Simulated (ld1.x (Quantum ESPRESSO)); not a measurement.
# Building the TM potential for polonium (Po) (PBE, fully relativistic).

| Property | Result |
| --- | --- |
| Element | Po |
| Generator | ld1.x (Quantum ESPRESSO) 7.5 |
| Type | norm-conserving Troullier–Martins (Kleinman–Bylander form) |
| Functional | PBE |
| Relativity | fully relativistic |
| Frozen core | [Kr] 4d10 4f14 |
| Valence charge | 24 |
| Reference configuration | 5s2 5p6 5d10 6s1.5 6p4.5 |
| Partial waves | 5s (bound): rc 1.30 bohr; 5d (bound): rc 1.95 bohr; 5p (bound): rc 1.50 bohr |
| Local potential | the p channel |
| Core correction | none |

Open shells are filled in proportion to 2j + 1 (rel_dist='average').

Occupied shells without a wave of their own: 6p, 6s. They enter only through the test configuration that unscreens the potential.

Question: Does the generator finish with these settings?

Answer: Yes, a potential is produced.

Question: Tests: 5s2 5p6 5d10 6s2 6p4; 5s2 5p6 5d10 6s2 6p3; 5s2 5p6 5d10 6s2 6p2; 5s2 5p6 5d9 6s2 6p5; 5s2 5p6 5d10 6s2 6p0; 5s2 5p6 5d10 6s1 6p4; 5s2 5p6 5d10 6s0 6p6. Which has the largest error in its energy relative to the reference configuration, and how large is it?

Answer: 5s2 5p6 5d10 6s2 6p0, with -11024 meV (all-electron minus pseudo) on +81.67 eV.

An occupied level of the Bessel-basis test differs from the generator's by 5.35 Ry, so cutoffs and ghosts were not judged. The potential misses its own reference levels by up to 18.8 eV, so it is not fit for use.

Time and hardware: the run behind this took 6 s (wall time) on one thread (processor not recorded).
